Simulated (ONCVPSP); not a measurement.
**Cutoff test, Te (Z = 52), ONCV**

tellurium (Te), optimised norm-conserving Vanderbilt (ONCV), made with ONCVPSP 4.0.1 (LDA (Perdew-Wang 92), scalar-relativistic). Core [Kr] 4d10, reference 5s2 5p4. Waves: 5s: rc 1.80 bohr, ncon 3, nbas 6, qcut 3 1/bohr, 2 projectors, debl 2.7 Ha; 5p: rc 1.80 bohr, ncon 4, nbas 7, qcut 4.1 1/bohr, 2 projectors, debl 3.9 Ha. Local part: polynomial inside 1.20 bohr (lpopt 3, dvloc0 1 Ha). Core correction: Teter function, fcfact 4.25, rcfact 1.3.

Question: For each optimised wave give the share of its norm inside rc, the residual kinetic energy above qcut (Ha) and the cutoffs (Ha) for errors of 10, 1, 0.1 and 0.01 mHa per electron.

Answer:

| wave | norm inside rc | residual KE | 10 mHa | 1 mHa | 0.1 mHa | 0.01 mHa |
| --- | --- | --- | --- | --- | --- | --- |
| 5s | 0.384 | 1.6e-02 | 5.4 | 23.6 | 39.2 | 78.7 |
| s projector 2 | 0.100 | 1.2e-01 | 10.2 | 24.8 | 33.4 | 78.4 |
| 5p | 0.189 | 4.6e-04 | 2.9 | 7.2 | 37.6 | 48.1 |
| p projector 2 | 0.116 | 5.7e-02 | 35.0 | 60.9 | 71.7 | 108.3 |

The occupied waves need 24 Ha and 39 Ha for 1 and 0.1 mHa. The cutoffs count occupied waves only; projector 2 of the p channel, the hardest unoccupied one, needs 61 Ha at the loose tolerance. Note: no bound ghost flagged; GHOST(+) flagged for s at 15.9 eV, p at 117.4 eV.

Timing: the ONCVPSP run behind this took 2.6 s on one thread (processor not recorded).
